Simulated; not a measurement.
Ga2(mu-H)2(H)4 (Ga₂H₆), SMILES [GaH3].[GaH3] (of the two monomers; the molecule is their bridged dimer), neutral, multiplicity 1.

Geometry optimised at r2SCAN-D4/def2-TZVP. The isomer is the one that the SMILES or the coordinates give; other isomers of the formula were not compared.

Two levels are set side by side: PBE/def2-SVPD and CAM-B3LYP/def2-SVPD. Energy differences of separate SCF runs at the same geometry; the states with an electron removed or added have multiplicity 2 and 2. Differences are taken from unrounded values.

| quantity | CAM-B3LYP | PBE | PBE minus CAM-B3LYP |
|---|---|---|---|
| vertical ionisation energy (eV) | 11.06 | 10.25 | -0.81 |
| vertical singlet–triplet gap (eV) | 6.47 | 5.41 | -1.05 |
